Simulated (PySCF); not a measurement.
**Simulated absorption spectrum**

Compound: C4H3ClP2.
Structure used (GFN2-xTB), in Å, numbered top down from 1:
```xyz
10
C4H3ClP2 angstrom
Cl    -2.8264    0.1526    0.4250
C     -1.0993    0.0594    0.1638
C     -0.4404    1.2620    0.0133
P      1.2542    1.5094   -0.2579
C      1.8812   -0.1004   -0.2863
P      1.1087   -1.6351   -0.1039
C     -0.5551   -1.2078    0.1322
H     -1.0363    2.1642    0.0687
H      2.9539   -0.1580   -0.4476
H     -1.2317   -2.0417    0.2702
```

Computed, not measured: TDDFT PBE0/def2-SVPD, vertical, gas phase, core orbitals frozen in the response (PySCF 2.14.0, density-fitted response routines).

Broadening: Gaussians 0.25 eV wide at half height, area fixed by f = 4.319×10⁻⁹ ∫ε dν̃. The cross-section is σ = 3.8235×10⁻²¹ ε cm², given in Mb (10⁻¹⁸ cm²). The width is an assumption, not a result. The curve ends short of the highest state used, and states not computed would add to its high-energy end.

```tsv
E (eV)	σ (Mb)
3.60	0.01
3.65	0.06
3.71	0.29
3.76	0.84
3.82	2.22
3.87	3.90
3.93	5.72
3.98	6.16
4.03	5.32
4.09	3.33
4.14	1.77
4.20	0.62
4.25	0.20
4.31	0.04
4.36	0.02
4.42	0.09
4.47	0.31
4.53	1.08
4.58	2.40
4.64	4.68
4.69	6.39
4.75	6.92
4.80	5.80
4.86	3.53
```

Q: Where are the band maxima, and which computed states make them?

A: 312 nm (3.97 eV), ε about 1600, made up of S1 (100%); 262 nm (4.73 eV), ε about 1800, made up of S4 (100%) (ε in L mol⁻¹ cm⁻¹; maxima over ε = 5, shares over 10%). The states used: S1 3.97 eV (f 0.015); S2 4.18 eV (f 0.0000); S3 4.21 eV (f 0.0000); S4 4.74 eV (f 0.017); S5 5.25 eV (f 0.0000); S6 5.30 eV (f 0.301); S7 5.32 eV (f 0.241); S8 5.46 eV (f 0.0092).

Q: Coming from long wavelengths, where does ε first pass 100 L mol⁻¹ cm⁻¹?

A: At about 333 nm (3.72 eV), 0.25 eV below S1.

Q: What would ε be at 4.73 eV, the highest of these maxima, with half the width (0.125 eV)?

A: About 3640 L mol⁻¹ cm⁻¹ against 1830, a factor of about 1.99; a lone state at its own centre would give exactly 2.

Q: On this curve, what absorbance would a 10⁻⁴ mol/L sample give at 308 nm over a 1 cm path?

A: 308 nm is 4.025 eV, where ε is about 1400 L mol⁻¹ cm⁻¹, so A = ε c l ≈ 0.14 (Beer–Lambert, with the gas-phase spectrum and the assumed width).

Hardware: Intel Xeon 6975P-C, one thread, no GPU, shared host with 192 logical CPUs at a one-minute load of 73. Cost: 18 s of wall time, 0.71 GiB resident at most.
